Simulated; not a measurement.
Ac+, configuration [Rn] 7s2.

All-electron calculation, scalar-relativistic Kohn-Sham, r2SCAN, spin-polarised, spherical densities, finite nucleus; meta-GGA in the generalised Kohn-Sham scheme; Fermi nuclear charge, rms radius 5.6697 fm. Program: a radial shooting solver on a logarithmic mesh with Libxc functionals.

Energy parts (eV):
total: -699178.95
kinetic: 810811.71
electron-nucleus: -1759396.21
Hartree: 261513.80
exchange-correlation: -12108.25

Orbitals (lengths in bohr, moments of r in powers of bohr; <r^-3> diverges for s and p1/2; r(max) is where P^2 peaks):
| orbital | occ. | eigenvalue (eV) | <r^2> | r(max) | <r^4> | <r^-3> |
|---|---|---|---|---|---|---|
| 1s | 2 | -107121.0 | 0.0002873 | 0.008616 | 2.336e-07 | - |
| 2s | 2 | -19817.13 | 0.004310 | 0.05078 | 0.00003249 | - |
| 2p | 6 | -16648.40 | 0.003792 | 0.04302 | 0.00002868 | 41320 |
| 3s | 2 | -4961.488 | 0.02757 | 0.1434 | 0.001147 | - |
| 3p | 6 | -4070.630 | 0.02924 | 0.1454 | 0.001339 | 9917 |
| 3d | 10 | -3254.301 | 0.02433 | 0.1188 | 0.001034 | 1131 |
| 4s | 2 | -1246.666 | 0.1286 | 0.3203 | 0.02367 | - |
| 4p | 6 | -954.1587 | 0.1488 | 0.3406 | 0.03239 | 2555 |
| 4d | 10 | -644.0898 | 0.1638 | 0.3444 | 0.04152 | 263.8 |
| 4f | 14 | -311.0764 | 0.1689 | 0.3027 | 0.05199 | 57.58 |
| 5s | 2 | -274.1091 | 0.5729 | 0.6750 | 0.4621 | - |
| 5p | 6 | -185.9891 | 0.7280 | 0.7484 | 0.7621 | 566.3 |
| 5d | 10 | -89.0027 | 1.051 | 0.8559 | 1.697 | 46.47 |
| 6s | 2 | -48.7308 | 2.876 | 1.467 | 11.89 | - |
| 6p | 6 | -27.7237 | 4.312 | 1.743 | 27.86 | 90.38 |
| 7s | 2 | -9.2726 | 17.68 | 3.602 | 447.7 | - |

The highest occupied level is 7s at -9.273 eV. Summed over all electrons, <r^2> = 88.66 bohr^2, which gives a Langevin (diamagnetic) susceptibility term of -70.2 x 10^-6 cm^3/mol. The density falls to 0.001 e/bohr^3 at r = 5.19 bohr. For comparison, the ionisation energy in NIST's Atomic Spectra Database is 11.75 eV (semi-empirical). In exact Kohn-Sham theory the highest level is minus the ionisation energy, but local and semilocal functionals leave it too shallow, through self-interaction and a potential that decays too fast; potentials with the right tail come closer. The electron density at the nucleus is 5.308e+06 e/bohr^3 (large components only).

Beside tabulated values, note that scalar-relativistic runs lack spin-orbit coupling.

Time and hardware: the run behind this took 0.26 s (wall time) on one thread (processor not recorded).
